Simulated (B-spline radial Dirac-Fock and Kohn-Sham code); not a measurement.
## Auger decay of the L2 hole in Rf

System: the Rf atom in the configuration [Rn] 5f14 6d2 7s2 (predicted ground configuration).

These are calculated numbers from a B-spline atomic structure program; the model is independent-particle radiative and Coulomb Auger rates from relativistic LDA hole-state orbitals, with Dirac-Fock energies. Kinetic energies are configuration averages from the vacuum level; the two-hole energies are estimated from single-hole states.

```
transition  kinetic energy (eV)  width (meV)  share (%)
   L2-L3M3                931.6          195        3.4
   L2-L3M4               1607.9         1230       21.4
   L2-L3M5               1936.6          258        4.5
   L2-L3N2               4977.7          283        4.9
   L2-L3N4               5796.8          262        4.6
   L2-M1M2              13947.3          183        3.2
   L2-M2M2              14380.6          179        3.1
   L2-M2M3              16104.5          381        6.7
   L2-M2M4              16806.7          157        2.7
   L2-M2M5              17108.5          206        3.6
   L2-M3M4              18506.3          169        3.0
   L2-M4M4              19195.4          109        1.9
   L2-M4M5              19509.1          431        7.5
   L2-M2N2              20131.3         81.5        1.4
   L2-M2N3              20608.8          103        1.8
   L2-M4N5              23430.2          107        1.9
```

Coster-Kronig rates are the weakest part of this model and often come out 1.5 to 2.5 times too large. The listed channels hold 76 % of the non-radiative rate. Summed by principal shells, of 5.73 eV in all: LMM 33.0 %, LLM 29.3 %, LMN 15.5 %, LLN 12.2 %, LMO 3.7 %, LLO 2.8 %.
